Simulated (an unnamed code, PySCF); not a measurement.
C$_{2}$H$_{8}$BCl$_{2}$NO (SMILES CNC.OB(Cl)Cl), singlet, at a GFN2-xTB geometry, with bond 3-1 at 2.4 times its length. Base run: CASSCF(4,5)/STO-3G run with PySCF.

The PySCF input:
```python
from pyscf import gto, scf, mcscf
import numpy

mol = gto.M(
    atom='''
B     0.18672752    0.48773510   -0.22913429
Cl    1.22338018   -0.36457173   -1.53718149
Cl    2.19790705    0.22446871    3.73355760
O    -0.26118798    1.74734773   -0.59430433
H     0.41233191    2.41554831   -0.70832652
C    -2.13390151    0.16449569    0.81413327
N    -1.16412219   -0.43519265   -0.11073193
C    -0.90123257   -1.83669702    0.23357144
H    -3.06285268   -0.40450476    0.81783493
H    -1.69867579    0.17051060    1.81162956
H    -2.32364554    1.19091139    0.51088201
H    -1.55309227   -0.40006112   -1.05365454
H    -1.82855439   -2.40839679    0.23785001
H    -0.44109160   -1.87035931    1.21946338
H    -0.20657913   -2.26052311   -0.48837690
''',
    basis='sto-3g',
    verbose=4,
)

mf = scf.RHF(mol)
mf.kernel()
mc = mcscf.CASSCF(mf, 5, 4)
mc.fix_spin_(ss=0.0)
mc.kernel()
occ = numpy.linalg.eigvalsh(mc.fcisolver.make_rdm1(mc.ci, mc.ncas, mc.nelecas))[::-1]
ss = mc.fcisolver.spin_square(mc.ci, mc.ncas, mc.nelecas)[0]
print('natural occupations', occ.round(4), ' <S^2>', round(ss, 4))
```

Programs used: unnamed code, PySCF; a row that names a program was run with it.

The base run was repeated with changes; each row names its change, and settings that it needs were set with it.

| change | ΔE vs base (kcal/mol) | natural occupations | <S^2> of the state | outcome |
|---|---|---|---|---|
| base | 0.000 | 1.99 1.06 0.94 0.01 0.00 | 0.00 | converged |
| solver = newton | 0.000 | 1.99 1.06 0.94 0.01 0.00 | 0.00 | converged |
| active space = 6 electrons, 6 orbitals | -8.23 | 1.99 1.98 1.07 0.94 0.02 0.01 | 0.00 | converged |
| code = unnamed | (withheld) | - | - | converged |
| correction = SC-NEVPT2 | (withheld) | 1.99 1.06 0.94 0.01 0.00 | 0.00 | converged |
| conv_tol = 1e-5 | 0.002 | 1.99 1.06 0.94 0.01 0.00 | 0.00 | converged |
| active space = 10 electrons, 8 orbitals | - | - | - | not converged |
| active space = 6 electrons, 4 orbitals | 5.69 | 2.00 2.00 1.06 0.94 | 0.00 | converged |
| orbitals = fixed (CASCI); correction = SC-NEVPT2 | -139.0 | 2.00 1.16 0.84 0.00 0.00 | 0.00 | converged |
| orbitals = fixed (CASCI) | (withheld) | 2.00 1.16 0.84 0.00 0.00 | 0.00 | converged |
| fix_spin_ = off | 0.000 | 1.99 1.06 0.94 0.01 0.00 | 0.00 | converged |

Problem. What belongs in the gaps?

Solution. 
- code = unnamed, ΔE vs base (kcal/mol): -6.50
- correction = SC-NEVPT2, ΔE vs base (kcal/mol): -136.9
- orbitals = fixed (CASCI), ΔE vs base (kcal/mol): 30.06

Active orbitals are taken around the Fermi level unless the row says otherwise; CASSCF can end in different local minima, and two programs can end on different orbitals. State-averaged rows give the lowest state.
